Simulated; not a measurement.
Values are calculated unless marked as measured or tabulated.
The neptunium ion Np+, 92 electrons, occupied as [Rn] 5f4 6d1 7s1.

Level of theory: non-relativistic Kohn-Sham, PBE, spin-unpolarised, spherical densities, point nucleus; relativity is left out, which matters for an element this heavy (a radial shooting solver on a logarithmic mesh with Libxc functionals).

Energy parts (eV):
| part | energy |
|---|---|
| total | -716621.44 |
| kinetic | 716478.68 |
| electron-nucleus | -1699328.26 |
| Hartree | 278274.96 |
| exchange-correlation | -12046.82 |

Orbitals (lengths in bohr, moments of r in powers of bohr; r(max) is where P^2 peaks; r(90%) holds 90 % of the orbital's charge):
orbital,occ.,eigenvalue (eV),r(max),<r^4>,r(90%)
1s,2,-102743.7,0.01080,3.138e-07,0.0289
2s,2,-17861.14,0.05840,0.00004903,0.104
2p,6,-17286.87,0.04519,0.00003037,0.0924
3s,2,-4519.771,0.1577,0.001572,0.246
3p,6,-4238.347,0.1477,0.001362,0.238
3d,10,-3712.647,0.1151,0.0008679,0.214
4s,2,-1149.925,0.3436,0.03022,0.513
4p,6,-1019.602,0.3402,0.03103,0.517
4d,10,-776.5526,0.3275,0.03213,0.524
4f,14,-439.5938,0.2775,0.03252,0.526
5s,2,-255.7085,0.7054,0.5288,1.05
5p,6,-205.0063,0.7266,0.6400,1.10
5d,10,-116.3247,0.7797,1.049,1.25
6s,2,-42.5311,1.513,13.50,2.35
6p,6,-28.4323,1.658,22.58,2.68
5f,4,-16.7563,0.9603,7.181,1.98
6d,1,-9.0530,2.203,134.3,4.20
7s,1,-7.9334,3.789,593.1,6.09

The highest occupied level is 7s at -7.933 eV. For comparison, the ionisation energy in NIST's Atomic Spectra Database is 11.5 eV (semi-empirical). In exact Kohn-Sham theory the highest level is minus the ionisation energy, but local and semilocal functionals leave it too shallow, through self-interaction and a potential that decays too fast; potentials with the right tail come closer. Summed over all electrons, <r^2> = 84.66 bohr^2, which gives a Langevin (diamagnetic) susceptibility term of -67 x 10^-6 cm^3/mol. The density falls to 0.001 e/bohr^3 at r = 4.87 bohr.

Beside tabulated values, note that spin-unpolarised runs miss the spin-polarisation part of the exchange energy of open shells.

Timing: the calculation behind this took 0.15 s of wall time on one thread (processor not recorded).
